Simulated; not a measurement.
Input (HSE06/def2-TZVPD):

Input:
```yaml
crystal:
  periodic: [false, false, false]
  atoms:
    - {symbol: B, position_ang: [-0.00000000, -0.00000000, -1.79722629]}
    - {symbol: I, position_ang: [0.00000000, 0.00000000, 0.16954965]}
basis:
  gaussian:
    orbitals: def2-TZVPD
hamiltonian:
  xc: {name: HSE06}
total_charge: 1
magnetization: {spin_polarized: true, initial_magnetization: 1}
output: {forces: true}
```

Output:

```
Functional definition: HSE06
integrals: 0.02 GiB planned
624 factors; their error is unknown
integrals: 0.06 GiB planned
45 factors; integrals over basis functions are off by at most 1.1e-4 eV
mean field: 0.32 GiB planned
mean field evaluation 1: about -8763.6960 eV, gradient 1.7e1 eV
mean field evaluation 2: about -8764.1016 eV, gradient 1.8e1 eV
mean field evaluation 4: about -8764.9334 eV, gradient 9.6e-1 eV
mean field evaluation 8: about -8765.1843 eV, gradient 4.8e-1 eV
mean field evaluation 16: about -8765.1848 eV, gradient 4.7e-5 eV
mean field -8765.18483061 eV, -322.1146012692 hartree, gradient 4.7e-5 eV, S^2 0.765445; 0 other end points of the search recorded, 0 dependent functions left out
the calculation of the forces begins
reference -8765.18486480 eV, -322.1146025257 hartree; 15, 14 occupied and 81, 82 virtual orbitals, 624 factors
Total energy: -8765.18486480 eV, -322.1146025257 hartree
Atom 0 at    -0.000000    -0.000000    -1.797226 Å, force     0.000000     0.000000     0.229682 eV/Å
Atom 1 at     0.000000     0.000000     0.169550 Å, force    -0.000000    -0.000000    -0.229682 eV/Å
Dipole moment:    -0.000000    -0.000000    -0.589166 e Å
```
